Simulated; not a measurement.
Dispersion coefficients C6 (hartree bohr^6) between ground-configuration atoms and ions, from the Casimir-Polder integral (3/pi) of alpha_A(iw) alpha_B(iw). Calculated with a radial shooting solver on a logarithmic mesh with Libxc functionals: scalar-relativistic Kohn-Sham, LDA (Slater exchange, VWN5 correlation), spin-polarised, spherical densities, finite nucleus; open shells are filled with parallel spins first (spin-orbit coupling, left out, can overturn this in heavy ions); Fermi nuclear charge, rms radius of each element as measured or else 0.836 A^(1/3) + 0.57 fm. Response by self-consistent Sternheimer equations with the Hartree and adiabatic LDA kernel, the relativistic mass of each level held fixed and spin-orbit coupling left out. For heavy and open-shell atoms this level of theory can miss by tens of per cent.

C6       Au    Au+   Au2+   Au3+   Au4+   Au5+   Au6+
Au    317.3
Au+   178.0  106.6
Au2+  127.2  78.52  58.75
Au3+  95.48  60.31  45.66  35.81
Au4+  73.99  47.56  36.34  28.72  23.18
Au5+  58.61  38.21  29.43  23.40  18.99  15.63
Au6+  47.21  31.14  24.13  19.30  15.73  13.00  10.86

Static polarisabilities (bohr^3): Au ([Xe] 4f14 5d10 6s1) 34.24, Au+ ([Xe] 4f14 5d10) 14.24, Au2+ ([Xe] 4f14 5d9) 8.901, Au3+ ([Xe] 4f14 5d8) 6.117, Au4+ ([Xe] 4f14 5d7) 4.443, Au5+ ([Xe] 4f14 5d6) 3.347, Au6+ ([Xe] 4f14 5d5) 2.589. The combination rule 2 Ca Cb / ((alpha_b/alpha_a) Ca + (alpha_a/alpha_b) Cb) gives 45.50 for Au2+-Au3+, against 45.66 from the integral.

Run times: 7 timed runs behind this took 2.9 to 7.9 s of wall time each (median 3.1 s), on one thread (processor not recorded).
